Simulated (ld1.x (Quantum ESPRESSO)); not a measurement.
**Pseudopotential generation for La (Z = 57): RRKJ, PBE, scalar-relativistic.**

ld1.x (Quantum ESPRESSO) 7.5 was run on this input:

```
&input
   title='La', zed=57., rel=1, dft='PBE', iswitch=3,
   config='[Xe] 4f0 5d1 6s2 6p0',
   nld=4, rlderiv=4.45, eminld=-2.0, emaxld=5.0, deld=0.02
 /
 &inputp
   pseudotype=2, tm=.false., lloc=0,
   nlcc=.true.,
   file_pseudopw='La.UPF', file_wfcaegen='ae.wfc', file_wfcncgen='nc.wfc', file_beta='beta', file_chi='chi'
 /
4
6P  2  1   0.00   0.00  3.75  3.75  0.0
5D  3  2   1.00   0.00  3.65  3.65  0.0
4F  4  3   0.00   0.00  1.90  1.90  0.0
6S  1  0   2.00   0.00  4.10  4.10  0.0
 &test
   configts(1)='4f0 5d1 6s2 6p0'
 /
```

Command:

```bash
ld1.x < La.in > La.out
```

The program printed (shortened: banner, matrices, multipoles, cross overlaps and the repeated all-electron block are left out):

```
[... start of the log left out ...]
     s(3P/3P) =  1.000000  <r> =   0.2832  <r2> =    0.0930  r(max) =   0.2546
     s(4S/4S) =  1.000000  <r> =   0.6542  <r2> =    0.4827  r(max) =   0.6108
     s(4P/4P) =  1.000000  <r> =   0.6931  <r2> =    0.5459  r(max) =   0.6341
     s(3D/3D) =  1.000000  <r> =   0.2600  <r2> =    0.0797  r(max) =   0.2111
     s(5S/5S) =  1.000000  <r> =   1.5570  <r2> =    2.7222  r(max) =   1.4112
     s(5P/5P) =  1.000000  <r> =   1.8039  <r2> =    3.6867  r(max) =   1.5792
     s(4D/4D) =  1.000000  <r> =   0.7675  <r2> =    0.6831  r(max) =   0.6750
     s(4F/4F) =  1.000000  <r> =   1.1808  <r2> =    1.8762  r(max) =   0.7460
     s(5D/5D) =  1.000000  <r> =   3.0007  <r2> =   10.8668  r(max) =   2.2132
     s(6S/6S) =  1.000000  <r> =   4.4227  <r2> =   22.1303  r(max) =   3.8361
     s(6P/6P) =  1.000000  <r> =   5.9851  <r2> =   41.0268  r(max) =   4.9256

     ------------------------ End of All-electron run ------------------------

     --------------------- Generating NC pseudopotential ---------------------

      Generating local pot.: lloc=0, matching radius rcloc =   4.1000

      Computing core charge for nlcc:

       r > 2.70 : true rho core
       r < 2.70 : rho core = a sin(br)/r    a=   1.14  b=   1.01

      Integrated core pseudo-charge :   3.82
     Message from routine compute phi:
     negative determinant

      ld=   0.333105 f2ae -0.140634 faenor  0.131618
           1        1254        1253   100.17801287286858

 %%%%%%%%%%%%%%%%%%%%%%%%%%%%%%%%%%%%%%%%%%%%%%%%%%%%%%%%%%%%%%%%%%%%%%%%%%%%%%
     Error in routine compute_chi (1):
     n is too large
 %%%%%%%%%%%%%%%%%%%%%%%%%%%%%%%%%%%%%%%%%%%%%%%%%%%%%%%%%%%%%%%%%%%%%%%%%%%%%%

     stopping ...
```

The run stopped because the Bessel-function wave could not be built (negative determinant in compute_phi), and the routine for χ then failed on it.

The run took about 0.16 s on one core of a shared server CPU.
